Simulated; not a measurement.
Input (revPBE/def2-TZVPD):

Input:
```yaml
crystal:
  periodic: [false, false, false]
  atoms:
    - {symbol: Cd, position_ang: [-0.25348114, -0.15121435, -0.20638745]}
    - {symbol: C, position_ang: [1.29567546, 0.77293611, 1.05495482]}
    - {symbol: H, position_ang: [1.75467220, -0.08341125, 1.53686241]}
    - {symbol: H, position_ang: [0.71897939, 1.41798297, 1.70885077]}
    - {symbol: H, position_ang: [1.91939039, 1.28610057, 0.33115536]}
basis:
  gaussian:
    orbitals: def2-TZVPD
hamiltonian:
  xc: {name: revPBE}
total_charge: 1
output: {forces: true}
```

Output:

```
Functional definition: revPBE
integrals: 0.02 GiB planned
696 factors; their error is unknown
mean field: 0.24 GiB planned
mean field evaluation 1: about -5615.9056 eV, gradient 1.1e2 eV
mean field evaluation 2: about -5425.7442 eV, gradient 1.9e2 eV
mean field evaluation 4: about -5644.2738 eV, gradient 1.7e1 eV
mean field evaluation 8: about -5644.7295 eV, gradient 8.1e-2 eV
mean field evaluation 16: about -5644.7097 eV, gradient 6.1e-5 eV
mean field -5644.70972099 eV, -207.4392561246 hartree, gradient 6.1e-5 eV, S^2 0.000000; 0 other end points of the search recorded, 0 dependent functions left out
the calculation of the forces begins
reference -5644.70976976 eV, -207.4392579169 hartree; 14, 14 occupied and 90, 90 virtual orbitals, 696 factors
Total energy: -5644.70976976 eV, -207.4392579169 hartree
Atom 0 at    -0.253481    -0.151214    -0.206387 Å, force     0.042688     0.025478     0.034756 eV/Å
Atom 1 at     1.295675     0.772936     1.054955 Å, force    -0.177955    -0.106166    -0.144893 eV/Å
Atom 2 at     1.754672    -0.083411     1.536862 Å, force     0.134424    -0.267524     0.142735 eV/Å
Atom 3 at     0.718979     1.417983     1.708851 Å, force    -0.184244     0.194395     0.195639 eV/Å
Atom 4 at     1.919390     1.286101     0.331155 Å, force     0.185087     0.153818    -0.228237 eV/Å
Dipole moment:     0.010714     0.006393     0.008724 e Å
```
